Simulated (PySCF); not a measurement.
Isomers of C7H12O.

All values: PBE0/def2-SVPD (PySCF) at GFN2-xTB geometries, gas phase, one conformer each. Core orbitals are frozen in the response; Δα² is half the sum of the squared differences of the principal polarisabilities.

(1) Rank by HOMO–LUMO gap, lowest first.
A. `[CH2:1]=[CH:2][C@@H:3]1[CH2:4][CH2:5][O:6][C@@H:7]1[CH3:8]` with C1–C2–C3–C4 -128°, C2–C3–C4–C5 -88°, C3–C4–C5–O6 -13°, C4–C5–O6–C7 -12°, C5–O6–C7–C8 156°
B. `[CH3:1][CH:2]([CH3:3])[C:4]1=[CH:5][CH2:6][O:7][CH2:8]1` with C1–C2–C4–C5 112°
C. `[CH3:1][C:2](=[O:3])[CH2:4][CH:5]1[CH2:6][CH2:7][CH2:8]1` with C1–C2–C4–C5 94°, C2–C4–C5–C6 -81°, C4–C5–C6–C7 -132°, C5–C6–C7–C8 12°, C6–C7–C8–C5 -12°, C4–C5–C8–C7 133°
D. `[CH3:1][C@@H:2]1[CH2:3][CH2:4][CH2:5][C:6](=[O:7])[CH2:8]1` with C1–C2–C3–C4 179°, C2–C3–C4–C5 59°, C3–C4–C5–C6 -55°, C4–C5–C6–O7 -125° (3-methylcyclohexanone)
E. `[CH3:1][CH2:2][C@@:3]12[CH2:4][C@@H:5]1[C@@H:6]2[O:7][CH3:8]` with C1–C2–C3–C4 95°, C5–C6–O7–C8 -144°

(2) Rank by dipole moment, highest first.
A. `[CH3:1][CH2:2][C@@:3]12[CH2:4][C@@H:5]1[C@@H:6]2[O:7][CH3:8]` with C1–C2–C3–C4 95°, C5–C6–O7–C8 -144°
B. `[CH3:1][CH:2]([CH3:3])[C:4]1=[CH:5][CH2:6][O:7][CH2:8]1` with C1–C2–C4–C5 112°
C. `[CH2:1]=[CH:2][C@@H:3]1[CH2:4][CH2:5][O:6][C@@H:7]1[CH3:8]` with C1–C2–C3–C4 -128°, C2–C3–C4–C5 -88°, C3–C4–C5–O6 -13°, C4–C5–O6–C7 -12°, C5–O6–C7–C8 156°
D. `[CH3:1][C@@H:2]1[CH2:3][CH2:4][CH2:5][C:6](=[O:7])[CH2:8]1` with C1–C2–C3–C4 179°, C2–C3–C4–C5 59°, C3–C4–C5–C6 -55°, C4–C5–C6–O7 -125° (3-methylcyclohexanone)
E. `[CH3:1][C:2](=[O:3])[CH2:4][CH:5]1[CH2:6][CH2:7][CH2:8]1` with C1–C2–C4–C5 94°, C2–C4–C5–C6 -81°, C4–C5–C6–C7 -132°, C5–C6–C7–C8 12°, C6–C7–C8–C5 -12°, C4–C5–C8–C7 133°

## Answers

(1) D (6.54 eV), C (6.69 eV), B (7.11 eV), A (7.35 eV), E (7.80 eV).

(2) D (3.42 D), E (3.11 D), B (2.03 D), A (1.83 D), C (1.48 D).

All values together:

```json
{"SMILES": "C[C@@H]1CCCC(=O)C1", "μ (D)": "3.42", "HOMO (eV)": "-7.00", "LUMO (eV)": "-0.46", "α (Å³)": "12.28", "Δα (Å³)": "3.15"}
{"SMILES": "CC[C@@]12C[C@@H]1[C@@H]2OC", "μ (D)": "1.83", "HOMO (eV)": "-7.08", "LUMO (eV)": "0.72", "α (Å³)": "12.43", "Δα (Å³)": "1.68"}
{"SMILES": "C=C[C@@H]1CCO[C@@H]1C", "μ (D)": "1.48", "HOMO (eV)": "-7.08", "LUMO (eV)": "0.27", "α (Å³)": "12.68", "Δα (Å³)": "3.40"}
{"SMILES": "CC(C)C1=CCOC1", "μ (D)": "2.03", "HOMO (eV)": "-6.60", "LUMO (eV)": "0.51", "α (Å³)": "12.65", "Δα (Å³)": "4.27"}
{"SMILES": "CC(=O)CC1CCC1", "μ (D)": "3.11", "HOMO (eV)": "-7.11", "LUMO (eV)": "-0.42", "α (Å³)": "12.35", "Δα (Å³)": "3.20"}
```

Conformers: `[CH3:1][C@@H:2]1[CH2:3][CH2:4][CH2:5][C:6](=[O:7])[CH2:8]1` with C1–C2–C3–C4 179°, C2–C3–C4–C5 59°, C3–C4–C5–C6 -55°, C4–C5–C6–O7 -125°; `[CH3:1][CH2:2][C@@:3]12[CH2:4][C@@H:5]1[C@@H:6]2[O:7][CH3:8]` with C1–C2–C3–C4 95°, C5–C6–O7–C8 -144°; `[CH2:1]=[CH:2][C@@H:3]1[CH2:4][CH2:5][O:6][C@@H:7]1[CH3:8]` with C1–C2–C3–C4 -128°, C2–C3–C4–C5 -88°, C3–C4–C5–O6 -13°, C4–C5–O6–C7 -12°, C5–O6–C7–C8 156°; `[CH3:1][CH:2]([CH3:3])[C:4]1=[CH:5][CH2:6][O:7][CH2:8]1` with C1–C2–C4–C5 112°; `[CH3:1][C:2](=[O:3])[CH2:4][CH:5]1[CH2:6][CH2:7][CH2:8]1` with C1–C2–C4–C5 94°, C2–C4–C5–C6 -81°, C4–C5–C6–C7 -132°, C5–C6–C7–C8 12°, C6–C7–C8–C5 -12°, C4–C5–C8–C7 133°.

Time and hardware: 5 timed runs behind this (TDDFT PBE0/def2-SVPD; inputs of 20 atoms) needed 54 s to 1.9 min of wall time each (median 66 s), on one thread of various Arm Neoverse processors. The hosts were shared, so the times are rough.
